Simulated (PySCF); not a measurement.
# Vertical excitation energies

Compound: 1-vinylimidazole, C₅H₆N₂.
InChI=1S/C5H6N2/c1-2-7-4-3-6-5-7/h2-5H,1H2

The calculation used TDDFT wB97X-D/def2-SVPD, vertical, gas phase, core orbitals frozen in the response in PySCF 2.14.0, density-fitted response routines. Isolated species at its PBE0-D3(BJ)/def2-SVP geometry (one conformer only). Torsions of this conformer, `[CH2:1]=[CH:2][n:3]1[cH:4][cH:5][n:6][cH:7]1`: C1–C2–N3–C4 0°.

Question: Predict the UV-vis stick spectrum at this level.

Answer: 

```
state  E (eV)  λ (nm)  ν̃ (cm⁻¹)       f  symmetry  main configurations (H = HOMO, L = LUMO)
   S1    5.64   219.9      45480   0.217        A′                                 H→L (94%)
   S2    5.93   209.2      47810   0.246        A′                               H-1→L (93%)
   S3    6.16   201.2      49700  0.0020         –                H-2→L (85%), H-2→L+3 (13%)
   S4    6.93   178.9      55880   0.036        A″                               H→L+1 (81%)
   S5    7.17   172.8      57850   0.175        A′                               H→L+3 (85%)
   S6    7.24   171.2      58410  0.0021        A″                H-1→L+1 (63%), H→L+4 (23%)
```

The lowest singlet comes at 220 nm (544 kJ/mol) in the ultraviolet; it is strong; its leading configuration is HOMO→LUMO (94%). The most intense listed level is S2 at 5.93 eV (209 nm, f = 0.246), 0.29 eV above S1. Löwdin shares by element: HOMO carbon 61% or more, nitrogen 13% or more (atoms not listed hold the other 26%); LUMO carbon 64% or more (atoms not listed hold the other 36%). The listed states span 1.60 eV, and the widest gap between neighbours is 0.77 eV (S3 to S4). Orbital energies (eV): HOMO-3 -11.65, HOMO-2 -9.90, HOMO-1 -9.18, HOMO -8.64, LUMO 0.89, LUMO+1 2.27, LUMO+2 2.73. Weighted by f, the mean energy of these states is 6.21 eV. Symmetry labels in Cs follow from the direction of the transition dipole and are given only for states with f of 0.002 or more. Singlets were solved by full linear response.

Time and hardware: the TDDFT wB97X-D/def2-SVPD run behind this (13 atoms in its input) took 46 s (wall time) on one thread (processor not recorded).
